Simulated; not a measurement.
Species: Yb. Configuration: [Xe] 4f14 6s2. All-electron calculation, scalar-relativistic Kohn-Sham, PBE, spin-unpolarised, spherical densities, finite nucleus; Fermi nuclear charge, rms radius 5.3108 fm. Program: a radial shooting solver on a logarithmic mesh with Libxc functionals.

Unscreened Slater integrals over Kohn-Sham orbitals (hartree).

| integral | value |
|---|---|
| F0(4f,4f) | 1.2106 |
| F2(4f,4f) | 0.55713 |
| F4(4f,4f) | 0.34636 |
| F6(4f,4f) | 0.24833 |
| F0(4f,6s) | 0.30245 |
| G3(4f,6s) | 0.0094628 |
| F0(4f,5p) | 0.74708 |
| F2(4f,5p) | 0.24883 |
| G2(4f,5p) | 0.13459 |
| G4(4f,5p) | 0.10147 |
| F0(4f,5s) | 0.85842 |
| G3(4f,5s) | 0.16020 |
| F0(6s,6s) | 0.23021 |
| F0(6s,5p) | 0.29155 |
| G1(6s,5p) | 0.019811 |
| F0(6s,5s) | 0.29563 |
| G0(6s,5s) | 0.0096347 |
| F0(5p,5p) | 0.62212 |
| F2(5p,5p) | 0.33229 |
| F0(5p,5s) | 0.67416 |
| G1(5p,5s) | 0.44410 |
| F0(5s,5s) | 0.74492 |

The run behind this took 0.36 s on one thread (processor not recorded).
